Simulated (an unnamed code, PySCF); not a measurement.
ethylene glycol (C₂H₆O₂), SMILES C(O)CO. Atoms are numbered in the order given.

```xyz
10

O      1.3421    -0.5305    -0.0141
C      0.6213     0.6507    -0.2826
C     -0.8274     0.2400    -0.4237
O     -1.2748    -0.4066     0.7304
H      2.2148    -0.2991     0.3150
H      0.7096     1.3730     0.5516
H      0.9706     1.1504    -1.2078
H     -1.4547     1.1307    -0.5880
H     -0.9261    -0.4031    -1.3231
H     -0.5852    -1.0505     0.9401
```

The structure is a stationary point at PBE0-D3(BJ)/def2-SVP. The values are those of a single conformer.

Two levels are set side by side: PBE-D3(BJ)/def2-SVP (unnamed code) and PBE0-D3(BJ)/def2-SVP (PySCF). Each level has its own optimised geometry; the coordinates shown are those of the second. Frequencies come from the Hessian of PySCF at each geometry. Differences are taken from unrounded values.

```tsv
quantity	PBE0-D3(BJ)
mean bond length (Å)	1.186
bond O1–C2 (Å)	1.410
bond C2–C3 (Å)	1.512
bond C3–O4 (Å)	1.396
bond O1–H5 (Å)	0.961
bond C2–H6 (Å)	1.107
bond C2–H7 (Å)	1.108
bond C3–H8 (Å)	1.102
bond C3–H9 (Å)	1.110
bond O4–H10 (Å)	0.967
highest harmonic wavenumber (cm⁻¹)	3912
mean harmonic wavenumber (cm⁻¹)	1582
zero-point energy (kcal/mol)	54.27
```

**Question.** What does PBE-D3(BJ) give, and how far is it from PBE0-D3(BJ)? (An estimate is asked for; the answer gives what the named calculation found.)

**Answer.** 
```tsv
quantity	PBE-D3(BJ)	PBE-D3(BJ) minus PBE0-D3(BJ)
mean bond length (Å)	1.197	0.011
bond O1–C2 (Å)	1.426	0.017
bond C2–C3 (Å)	1.523	0.010
bond C3–O4 (Å)	1.410	0.014
bond O1–H5 (Å)	0.972	0.011
bond C2–H6 (Å)	1.116	0.009
bond C2–H7 (Å)	1.118	0.010
bond C3–H8 (Å)	1.111	0.009
bond C3–H9 (Å)	1.121	0.010
bond O4–H10 (Å)	0.980	0.013
highest harmonic wavenumber (cm⁻¹)	3740	-172
mean harmonic wavenumber (cm⁻¹)	1521	-61
zero-point energy (kcal/mol)	52.18	-2.09
```

GGA bonds tend to be longer and softer than those of functionals with exact exchange. Differences between two approximate levels are no errors against the true value.
